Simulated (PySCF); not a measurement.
What settings do to a single point of Ce(BH4)3

The sound run of Ce(BH4)3 (singlet in the valence; each metal's 4f electrons, 1 of them, lie in its core potential, out of spins and levels) uses PySCF 2.14.0, RKS PBE0, Ce lcecp-1-SVP with ECP47, B def2-SVP, H def2-SVP; non-relativistic Hamiltonian with scalar-relativistic core potentials where named; density fitting; no spin-orbit coupling, grid (50, 194), threshold 1e-8 Eh and 55 cycles, at the relaxed geometry:

```xyz
16

Ce    0.0000    0.0000    0.0000
B     2.5724    0.0114    0.0000
H     3.7782   -0.0080    0.0000
H     2.0728   -0.5766    0.9952
H     2.0728   -0.5766   -0.9952
H     2.0965    1.1672    0.0000
B    -1.2961    2.2220    0.0000
H    -1.8821    3.2760    0.0000
H    -0.5371    2.0834    0.9952
H    -0.5371    2.0834   -0.9952
H    -2.0591    1.2320    0.0000
B    -1.2763   -2.2335    0.0000
H    -1.8961   -3.2680    0.0000
H    -1.5357   -1.5069    0.9952
H    -1.5357   -1.5069   -0.9952
H    -0.0374   -2.3992    0.0000
```

There Ce1 has a Mulliken charge of 0.89 e and the dipole about the centre of mass is 0.00 D. Each run below changes one thing and starts from free metal ions and neutral atoms unless it says otherwise; with 55 cycles, smearing, a level shift and second-order steps follow where DIIS fails, and their cycles count. Energy shifts count from the sound run. On f atoms grids over 110 angular points are at least (60, 302).

| change | outcome | cycles | energy shift (eV) | largest force component (eV/Å) | charge on Ce1 (e) | dipole about the centre of mass (D) |
| --- | --- | --- | --- | --- | --- | --- |
| charge changed by +5, spin kept, limit 57 cycles | refused | – | – | – | – | – |

**Question.** One further run converged with energy shift (eV) -1.60, largest force component (eV/Å) 4.34, charge on Ce1 (e) 1.05, dipole about the centre of mass (D) 0.45. Which change was it?
A. threshold 0.001
B. all coordinates × 1.05
C. grid (10, 14)

**Answer.** C.

**Question.** And the other changes listed?

**Answer.** 
```tsv
change	outcome	cycles	energy shift (eV)	largest force component (eV/Å)	charge on Ce1 (e)	dipole about the centre of mass (D)
all coordinates × 1.05	converged	8	0.63	1.27	1.06	0.00
threshold 0.001	converged	5	0.0000	0.01	0.89	0.00
```

Unsound on purpose, so not properties of the compound: grid (10, 14).

Forces carry noise of the integration grid, about 0.01 to 0.03 eV/Å.

A frequency check found unstable modes (1, the lowest at -21 cm⁻¹), so the relaxed geometry is a saddle point, or these are noise. An lcecp potential fixes the number of 4f electrons, so in runs with it no electron can move into or out of that shell.

Timing: 5 of the runs behind this (PySCF; inputs of 16 atoms) took 3.1 to 36 s of wall time each (median 5.1 s), on 4 threads of Arm Neoverse V1. The hosts were shared with other jobs.
